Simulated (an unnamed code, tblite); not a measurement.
Cost and result up the ladder for the cluster Si₄O₈ (12 atoms). Total charge 0; singlet. Geometry: PBE-D4/def2-SVP.

```
atom    x (Å)    y (Å)    z (Å)
 Si1   2.1060  -0.5501  -1.1329
 Si2  -0.5174  -2.1608  -1.0413
 Si3  -0.2958   0.5047   0.4032
 Si4  -1.2906   2.2025   1.7678
  O5   1.0572  -1.8042  -1.4455
  O6  -1.0390  -0.8859  -0.1089
  O7  -1.1747   1.9188   0.0904
  O8  -0.4051   0.7775   2.0718
  O9  -1.3210  -3.4034  -1.4431
 O10   3.5552  -0.4092  -1.6138
 O11  -1.9275   3.2892   2.6411
 O12   1.2527   0.5209  -0.1887
```

The unnamed code on 4 threads of Arm Neoverse V1 on a shared host; xTB runs through tblite. Times are rough, summed over both states, and most runs start from the orbitals of an earlier one. PBE0-D4/def2-TZVP serves as the yardstick here, not as an exact answer. The other state is a doublet.

The xTB rows come from tblite. B3LYP takes the VWN-RPA correlation. HOMO above LUMO, or a gap near zero within one spin, warns that the state may not be the lowest or that an electron is smeared out. The structure comes from a short search, and lower isomers may exist.

Raw xTB energies of ions are shifted by several eV.

| level | functions | wall time | vertical IE (eV) | difference from PBE0-D4/def2-TZVP (eV) | remarks |
| --- | --- | --- | --- | --- | --- |
| GFN1-xTB | 68 | – | 16.19 | 5.10 | – |
| GFN2-xTB | 68 | – | 15.89 | 4.81 | – |
| PBE-D4/def2-TZVP (with forces) | 396 | 27 s | 10.29 | -0.80 | gap within one spin near zero (+1 doublet) |
| B3LYP-D4/def2-TZVP | 396 | 75 s | 10.98 | -0.10 | – |
| PBE0-D4/def2-TZVP | 396 | 98 s | 11.08 | 0.00 | – |
